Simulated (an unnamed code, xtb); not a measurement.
## Isomers of C5H7N3 in order of energy

11 gas-phase structures of C5H7N3, from a drawn sample of its isomers (lower ones may exist). Each was relaxed with GFN2-xTB; where two conformers were screened, the lower at r2SCAN-D4/def2-SVP is listed:

A. `CNc1ccnnc1`, a singlet
B. `C=NCc1ncc[nH]1`, a singlet
C. `[H]/N=C/c1cc(C)[nH]n1`, a singlet
D. `C=C(C)c1nc[nH]n1`, a singlet
E. `Cc1nnccc1N`, a singlet
F. `[H]/N=C\c1cnn(C)c1`, a singlet
G. `C=Cc1nnc(C)[nH]1`, a singlet
H. `[H]/N=C\c1cc(C)[nH]n1`, a singlet
I. `C=Cc1cnn(C)n1`, a singlet
J. `Cc1cnnc(C)n1`, a singlet
K. `[H]/N=C/c1cnn(C)c1`, a singlet

Problem. Estimate their order in r2SCAN-D4/def2-SVP energy at these geometries, lowest first.

Solution. Calculated order at r2SCAN-D4/def2-SVP: D (0.000), C (0.106), E (0.121), H (0.152), G (0.212), B (0.257), J (0.371), K (0.407), F (0.469), A (0.563), I (0.746) eV. Less than 1 kcal/mol parts C and E; E and H; J and K, so the order within those pairs means little.

Energies above the lowest of each column, in eV; the last columns are at PBE-D3(BJ)/def2-SVP geometries and were run for some of them only (a dash: not run or not comparable):

```json
{"structure": "D", "GFN2-xTB": "0.000", "HF/STO-3G": "0.311", "r2SCAN-D4/def2-SVP": "0.000", "PBE-D3(BJ)/def2-SVP": "0.000", "CCSD(T)/def2-SVP + ΔMP2/def2-TZVPP": "0.000"}
{"structure": "C", "GFN2-xTB": "0.388", "HF/STO-3G": "0.588", "r2SCAN-D4/def2-SVP": "0.106", "PBE-D3(BJ)/def2-SVP": "0.075", "CCSD(T)/def2-SVP + ΔMP2/def2-TZVPP": "0.115"}
{"structure": "E", "GFN2-xTB": "0.124", "HF/STO-3G": "0.411", "r2SCAN-D4/def2-SVP": "0.121", "PBE-D3(BJ)/def2-SVP": "0.097", "CCSD(T)/def2-SVP + ΔMP2/def2-TZVPP": "0.212"}
{"structure": "H", "GFN2-xTB": "0.348", "HF/STO-3G": "0.510", "r2SCAN-D4/def2-SVP": "0.152", "PBE-D3(BJ)/def2-SVP": "–", "CCSD(T)/def2-SVP + ΔMP2/def2-TZVPP": "–"}
{"structure": "G", "GFN2-xTB": "0.027", "HF/STO-3G": "0.338", "r2SCAN-D4/def2-SVP": "0.212", "PBE-D3(BJ)/def2-SVP": "0.188", "CCSD(T)/def2-SVP + ΔMP2/def2-TZVPP": "0.190"}
{"structure": "B", "GFN2-xTB": "0.057", "HF/STO-3G": "0.620", "r2SCAN-D4/def2-SVP": "0.257", "PBE-D3(BJ)/def2-SVP": "0.198", "CCSD(T)/def2-SVP + ΔMP2/def2-TZVPP": "0.146"}
{"structure": "J", "GFN2-xTB": "0.064", "HF/STO-3G": "0.000", "r2SCAN-D4/def2-SVP": "0.371", "PBE-D3(BJ)/def2-SVP": "0.346", "CCSD(T)/def2-SVP + ΔMP2/def2-TZVPP": "–"}
{"structure": "K", "GFN2-xTB": "0.352", "HF/STO-3G": "0.801", "r2SCAN-D4/def2-SVP": "0.407", "PBE-D3(BJ)/def2-SVP": "–", "CCSD(T)/def2-SVP + ΔMP2/def2-TZVPP": "–"}
{"structure": "F", "GFN2-xTB": "0.304", "HF/STO-3G": "0.768", "r2SCAN-D4/def2-SVP": "0.469", "PBE-D3(BJ)/def2-SVP": "–", "CCSD(T)/def2-SVP + ΔMP2/def2-TZVPP": "–"}
{"structure": "A", "GFN2-xTB": "0.298", "HF/STO-3G": "0.634", "r2SCAN-D4/def2-SVP": "0.563", "PBE-D3(BJ)/def2-SVP": "–", "CCSD(T)/def2-SVP + ΔMP2/def2-TZVPP": "–"}
{"structure": "I", "GFN2-xTB": "0.422", "HF/STO-3G": "0.829", "r2SCAN-D4/def2-SVP": "0.746", "PBE-D3(BJ)/def2-SVP": "–", "CCSD(T)/def2-SVP + ΔMP2/def2-TZVPP": "–"}
```

CCSD(T)/def2-SVP + ΔMP2/def2-TZVPP puts D lowest of those it was run on; HF/STO-3G picks J. CCSD(T)/def2-SVP + ΔMP2/def2-TZVPP orders those it was run on as D (0.000), C (0.115), B (0.146), G (0.190), E (0.212) eV. Less than 1 kcal/mol parts C and B; G and E, so the order within those pairs means little. Flexible structures stand in one conformer each, not always the lowest. Frequencies (GFN2-xTB) were run for B, C, D, E, G alone. ΔMP2 is the change of the MP2 energy from the smaller to the larger basis.

Over these structures GFN2-xTB departs from r2SCAN-D4/def2-SVP by 0.162 eV on average once a common shift is removed. The r2SCAN-D4/def2-SVP energy: about 1.9 s on a shared host (unnamed code).

Hardware used for the timed runs behind this: 4 threads of Arm Neoverse V2. The machines were shared, and the unnamed code was a development build.
